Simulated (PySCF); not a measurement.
PySCF input (M06-L/def2-TZVPD):

```python
from pyscf import gto, scf, dft

mol = gto.M(
    atom='''
    C     0.57500851   -0.22014435    0.55248107
    Br    0.51580817    1.53752789   -0.06876880
    Br   -0.64155995   -1.48937393   -0.07032324
    H     0.95126138   -0.36452261    1.55333530
    ''',
    basis='def2-tzvpd',
    charge=0,
    spin=1,
    verbose=4,
)

mf = dft.UKS(mol, xc='m06l').density_fit(auxbasis='def2-universal-jkfit')
mf.grids.level = 4
mf.conv_tol = 1e-9
mf.max_cycle = 100
mf.max_memory = 1500
mf.kernel()
if not mf.converged:
    mf = mf.newton()
    mf.kernel(mf.make_rdm1())
for _ in range(2):
    mo, _, stable, _ = mf.stability(return_status=True)
    if stable:
        break
    mf.kernel(mf.make_rdm1(mo, mf.mo_occ))
mf.analyze()
```

End of the output:

```
Extra cycle  E= -5186.7767799502  delta_E= -3.64e-12  |g|= 3.13e-06  |ddm|= 1.2e-05
converged SCF energy = -5186.7767799502  <S^2> = 0.75752984  2S+1 = 2.0075157
uhf_internal: lowest eigs of H = [0.5685692  0.57928979 0.59510836]
<class 'pyscf.df.df_jk.DFUKS'> wavefunction is stable in the internal stability analysis
**** SCF Summaries ****
Total Energy =                       -5186.776779950201671
Nuclear Repulsion Energy =             336.737560602954545
One-electron Energy =                -7888.290990672588123
Two-electron Energy =                 2364.776650119431451
Two-electron Coulomb Energy =         2553.100986748689138
DFT Exchange-Correlation Energy =     -188.324336629257886
HOMO-LUMO gap [eV] =                     2.065367467051064
**** MO energy ****
                             alpha | beta                alpha | beta
MO #1   energy= -482.138620578925  | -482.138372120909  occ= 1 | 1
MO #2   energy= -482.138616737488  | -482.138368256701  occ= 1 | 1
MO #3   energy= -62.395247678026   | -62.3950573563247  occ= 1 | 1
MO #4   energy= -62.3952440903321  | -62.3950537401956  occ= 1 | 1
MO #5   energy= -56.1020904466884  | -56.101969267506   occ= 1 | 1
MO #6   energy= -56.1020822595142  | -56.1019610985104  occ= 1 | 1
MO #7   energy= -56.0985730325956  | -56.0978759572011  occ= 1 | 1
MO #8   energy= -56.0985682167778  | -56.0978711037599  occ= 1 | 1
MO #9   energy= -56.0978390189814  | -56.0976587448573  occ= 1 | 1
MO #10  energy= -56.0978354451816  | -56.0976551388352  occ= 1 | 1
MO #11  energy= -10.1508298590495  | -10.1377845825348  occ= 1 | 1
MO #12  energy= -8.71838883847998  | -8.71814542812133  occ= 1 | 1
MO #13  energy= -8.71838558991503  | -8.71814217403573  occ= 1 | 1
MO #14  energy= -6.49264935462192  | -6.49253665365944  occ= 1 | 1
MO #15  energy= -6.4926459967314   | -6.49253331395842  occ= 1 | 1
MO #16  energy= -6.48020803264423  | -6.47963042576028  occ= 1 | 1
MO #17  energy= -6.48020440162808  | -6.47962676874807  occ= 1 | 1
MO #18  energy= -6.47842988842695  | -6.47824859302777  occ= 1 | 1
MO #19  energy= -6.47842709916437  | -6.47824577860743  occ= 1 | 1
MO #20  energy= -2.56315910541871  | -2.56303909052958  occ= 1 | 1
MO #21  energy= -2.56313406513167  | -2.5630145389841   occ= 1 | 1
MO #22  energy= -2.56057931691034  | -2.56006068606009  occ= 1 | 1
MO #23  energy= -2.56057116254196  | -2.56005279690991  occ= 1 | 1
MO #24  energy= -2.55933309511711  | -2.55925604156799  occ= 1 | 1
MO #25  energy= -2.55931455098791  | -2.55923737576458  occ= 1 | 1
MO #26  energy= -2.55010302511926  | -2.54956122152606  occ= 1 | 1
MO #27  energy= -2.55009964253712  | -2.54955785285039  occ= 1 | 1
MO #28  energy= -2.5500533578956   | -2.54953368281321  occ= 1 | 1
MO #29  energy= -2.55005021040069  | -2.54953042468787  occ= 1 | 1
MO #30  energy= -0.820091583624777 | -0.804644883555923 occ= 1 | 1
MO #31  energy= -0.751274606155654 | -0.746068910974667 occ= 1 | 1
MO #32  energy= -0.599880831481318 | -0.570668739003715 occ= 1 | 1
MO #33  energy= -0.431341191873475 | -0.419144368703982 occ= 1 | 1
MO #34  energy= -0.402448948460997 | -0.393129497820269 occ= 1 | 1
MO #35  energy= -0.35287345398725  | -0.321210402309148 occ= 1 | 1
MO #36  energy= -0.289564155961438 | -0.281887707873795 occ= 1 | 1
MO #37  energy= -0.284319962615015 | -0.277212674684591 occ= 1 | 1
MO #38  energy= -0.273524849622648 | -0.271529760937938 occ= 1 | 1
MO #39  energy= -0.189137925565834 | -0.113237070477709 occ= 1 | 0
MO #40  energy= -0.0606164942753686 | -0.0454241803714091 occ= 0 | 0
MO #41  energy= -0.000255187359269291 | 0.00735629914421048 occ= 0 | 0
MO #42  energy= 0.0210874907340204 | 0.0230046492959375 occ= 0 | 0
MO #43  energy= 0.0251164047213033 | 0.0308248534268027 occ= 0 | 0
MO #44  energy= 0.030648590897984  | 0.0361269020369307 occ= 0 | 0
MO #45  energy= 0.0328913287308161 | 0.0449105588657788 occ= 0 | 0
MO #46  energy= 0.0538858528979308 | 0.0627100251200441 occ= 0 | 0
MO #47  energy= 0.0585186644925747 | 0.0672071313211635 occ= 0 | 0
MO #48  energy= 0.0609105487431311 | 0.0672901619041895 occ= 0 | 0
MO #49  energy= 0.0913642482761539 | 0.0927796745882786 occ= 0 | 0
MO #50  energy= 0.113728164159907  | 0.114453448270613  occ= 0 | 0
MO #51  energy= 0.120967673131329  | 0.121126895435504  occ= 0 | 0
MO #52  energy= 0.126699421307491  | 0.127407749503957  occ= 0 | 0
MO #53  energy= 0.152363719479215  | 0.153379760620102  occ= 0 | 0
MO #54  energy= 0.156396327306261  | 0.154414468140497  occ= 0 | 0
MO #55  energy= 0.162607841118691  | 0.165442629565075  occ= 0 | 0
MO #56  energy= 0.16420064332301   | 0.172102947936318  occ= 0 | 0
MO #57  energy= 0.191865677257103  | 0.193718630219158  occ= 0 | 0
MO #58  energy= 0.194973699171995  | 0.196829444396087  occ= 0 | 0
MO #59  energy= 0.213561615309887  | 0.216585035627718  occ= 0 | 0
MO #60  energy= 0.222868463111931  | 0.223752763652948  occ= 0 | 0
MO #61  energy= 0.237152091521286  | 0.237709929262922  occ= 0 | 0
MO #62  energy= 0.241808908248468  | 0.243116446864999  occ= 0 | 0
MO #63  energy= 0.254054531271405  | 0.253240142496342  occ= 0 | 0
MO #64  energy= 0.269919749829338  | 0.269940410653262  occ= 0 | 0
MO #65  energy= 0.295574421659184  | 0.300379522210693  occ= 0 | 0
MO #66  energy= 0.315018154362347  | 0.315907396314266  occ= 0 | 0
MO #67  energy= 0.321616294630681  | 0.32128371525805   occ= 0 | 0
MO #68  energy= 0.339507395616606  | 0.340209468756101  occ= 0 | 0
MO #69  energy= 0.345363978574091  | 0.349733346363885  occ= 0 | 0
MO #70  energy= 0.349704892998893  | 0.349736037976945  occ= 0 | 0
MO #71  energy= 0.365818759540348  | 0.363771552513707  occ= 0 | 0
MO #72  energy= 0.372260682125799  | 0.377792480988315  occ= 0 | 0
MO #73  energy= 0.383792246264997  | 0.385628728953947  occ= 0 | 0
MO #74  energy= 0.406842012948697  | 0.406612259616845  occ= 0 | 0
MO #75  energy= 0.428971583049424  | 0.445213204773445  occ= 0 | 0
MO #76  energy= 0.444345766662146  | 0.451185019182625  occ= 0 | 0
MO #77  energy= 0.450089021693067  | 0.457562359231406  occ= 0 | 0
MO #78  energy= 0.46090105428507   | 0.468701830478627  occ= 0 | 0
MO #79  energy= 0.464049581889064  | 0.470116026078149  occ= 0 | 0
MO #80  energy= 0.477525951943561  | 0.479406902090471  occ= 0 | 0
MO #81  energy= 0.508949357250532  | 0.509919734354758  occ= 0 | 0
MO #82  energy= 0.511265814258354  | 0.515582543301935  occ= 0 | 0
MO #83  energy= 0.514318158017928  | 0.517729323524095  occ= 0 | 0
MO #84  energy= 0.551119650174008  | 0.553973935213504  occ= 0 | 0
MO #85  energy= 0.55185908895121   | 0.562014187413508  occ= 0 | 0
MO #86  energy= 0.594697497351447  | 0.601866595239343  occ= 0 | 0
MO #87  energy= 0.624048051409446  | 0.624671141869293  occ= 0 | 0
MO #88  energy= 0.648112649910715  | 0.648188963198511  occ= 0 | 0
MO #89  energy= 0.680803536731386  | 0.663668667218189  occ= 0 | 0
MO #90  energy= 0.718195518940142  | 0.719415712909658  occ= 0 | 0
MO #91  energy= 0.834912742541789  | 0.853441565673055  occ= 0 | 0
MO #92  energy= 0.907548170463034  | 0.934959683521964  occ= 0 | 0
MO #93  energy= 0.962578483675845  | 0.987632344154323  occ= 0 | 0
MO #94  energy= 0.992980170168314  | 0.998621405216417  occ= 0 | 0
MO #95  energy= 1.01405291661895   | 1.02741723628938   occ= 0 | 0
MO #96  energy= 1.22277197701293   | 1.22254520290243   occ= 0 | 0
MO #97  energy= 1.2792206186685    | 1.27947626586195   occ= 0 | 0
MO #98  energy= 1.38722431153633   | 1.39737614862304   occ= 0 | 0
MO #99  energy= 1.40007672601278   | 1.39959985359831   occ= 0 | 0
MO #100 energy= 1.42239863707147   | 1.42391228429534   occ= 0 | 0
MO #101 energy= 1.43794768749994   | 1.44341154642191   occ= 0 | 0
MO #102 energy= 1.46353795711468   | 1.46566197788479   occ= 0 | 0
MO #103 energy= 1.47766024381219   | 1.48464746392491   occ= 0 | 0
MO #104 energy= 1.48502909922547   | 1.49008153774177   occ= 0 | 0
[...]
```
